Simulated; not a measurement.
Reactions of `[SnH3][I]`.

Gas-phase electronic energies from the program, PBE0-D4/def2-TZVP geometries. CCSD(T)/CBS adds triple-zeta CCSD(T) − MP2 to the extrapolated MP2 energy (def2 sets, frozen cores). This one scheme is used for every species. Functionals use def2-TZVPP. Elements past krypton have def2 core potentials. For I, Sn outer-core shells are correlated without core-valence functions, which leaves a few kJ/mol of doubt a bond. Each species was taken in one conformer, which may not be the lowest.

```
                                                        reaction  PBE-D4 (kcal/mol)  CCSD(T)/CBS(def2) (kcal/mol)
                    `[SnH3][I]` + `N=C=O` → `O=C=[N][SnH3]` + HI               17.4                          16.2
         `[SnH3][I]` + `CCC(O)(O)F` → `[F][SnH2][I]` + `CCC(O)O`              -17.4                         -19.1
     `[SnH3][I]` + `N[SiH](F)OCF` → `N[SiH](F)[O][SnH3]` + `FCI`               16.6                          16.5
`[SnH3][I]` + `[CH3][AlH][SiH3]` → `[CH3][AlH][SiH2][SnH3]` + HI               15.2                          18.1
 `[SnH3][I]` + `C[NH][AlH][OH]` → `C[NH][SnH3]` + `[OH][AlH][I]`               13.4                          13.6
                        `[SnH3][I]` + `C=N` → `C=[N][SnH3]` + HI               28.3                          30.0
                          `[SnH3][I]` + NH₃ → `[NH2][SnH3]` + HI               29.5                          30.6
```

Largest T1 diagnostic: 0.018, for `N=C=O`.

Wall-clock times of runs on species here (2 to 13 atoms): PBE-D4/def2-TZVPP single point (19 runs), 0.4 to 3.9 s each on 2 to 4 threads, plus one NVIDIA H100 GPU for one of the runs; PBE0-D4/def2-TZVP vibrational analysis (14 runs), 3.6 s to 2.1 min each on 2 to 4 threads. They ran on various AMD EPYC, Arm Neoverse and Intel Xeon processors (where recorded). Some hosts and some GPUs were shared with other jobs. The program was a development build.
